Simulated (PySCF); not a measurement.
Core-level binding energies of (Me2Al-mu-PH2)2

Compound: (Me2Al-mu-PH2)2, C4H16Al2P2.
Structure used (PBE0-D3(BJ)/def2-SVP), in Å, numbered top down from 1:
```
atom  x, y, z in Å
Al1    0.232    1.017    1.496
C2    -0.956    2.541    1.856
C3     1.734    0.442    2.627
P4    -1.074   -0.960    0.816
Al5   -0.262   -1.007   -1.512
C6     1.012   -2.489   -1.723
C7    -1.731   -0.557   -2.737
P8     0.963    1.032   -0.859
H9    -0.387    3.483    1.919
H10   -1.484    2.412    2.816
H11   -1.725    2.674    1.076
H12    1.392    0.180    3.642
H13    2.259   -0.439    2.221
H14    2.481    1.247    2.732
H15   -0.835   -2.132    1.577
H16   -2.477   -0.842    0.969
H17    0.491   -3.461   -1.760
H18    1.584   -2.390   -2.661
H19    1.742   -2.540   -0.899
H20   -2.311    0.318   -2.398
H21   -2.437   -1.400   -2.832
H22   -1.356   -0.329   -3.749
H23    2.364    1.000   -1.068
H24    0.623    2.197   -1.592
```

Method used: delta-SCF UKS SCAN, pcX-2 on the ionised atom, pcseg-1 elsewhere, spin-free X2C (PySCF). These are vertical core ionisation energies against the vacuum level, from separate self-consistent calculations with and without the core hole.

**Question.** Give the core binding energies atom by atom.

**Answer.** 
| atom(s) | environment | level | binding energy (eV) | 2p1/2 (eV) | count |
| --- | --- | --- | --- | --- | --- |
| P4/P8 | phosphorus bonded to 2 Al and 2 H | P 1s | 2149.47 | – | 2 |
| Al1/Al5 | aluminium bonded to 2 C and 2 P | Al 1s | 1565.35 | – | 2 |
| C2/C3/C6/C7 | carbon bonded to Al and 3 H | C 1s | 289.16 | – | 4 |
| P4/P8 | phosphorus bonded to 2 Al and 2 H | P 2p3/2 | 135.99 | 136.88 | 2 |

**Question.** Which effective nuclear charge Zeff reproduces each element's mean 1s value in the hydrogen-like formula E = 13.606 eV × Zeff²?

**Answer.** C (Z = 6): mean 289.2 eV, Zeff = 4.61, Z − Zeff = 1.39; Al (Z = 13): mean 1565.3 eV, Zeff = 10.73, Z − Zeff = 2.27; P (Z = 15): mean 2149.5 eV, Zeff = 12.57, Z − Zeff = 2.43. Means run over the listed sites, weighted by atom count.

One atom of each set of topologically equivalent atoms was ionised and stands for the set; in this conformer not all members are related by symmetry, and their own values weren't computed. 2p3/2 and 2p1/2 are the ΔSCF energy of one spin-free 2p hole plus the eigenvalues of a spin–orbit and ligand-field matrix of the shell. 2p1/2 minus 2p3/2 (ligand field included): P 0.89 eV. The structure is a single PBE0-D3(BJ)/def2-SVP conformer in the gas phase; no vibrational or solvent corrections.

The PySCF run behind this (24 atoms in its input) needed 38 s (wall time) on 2 threads of AMD EPYC 9R45, with a peak memory of 1.3 GiB. The host was shared, so the time is rough.
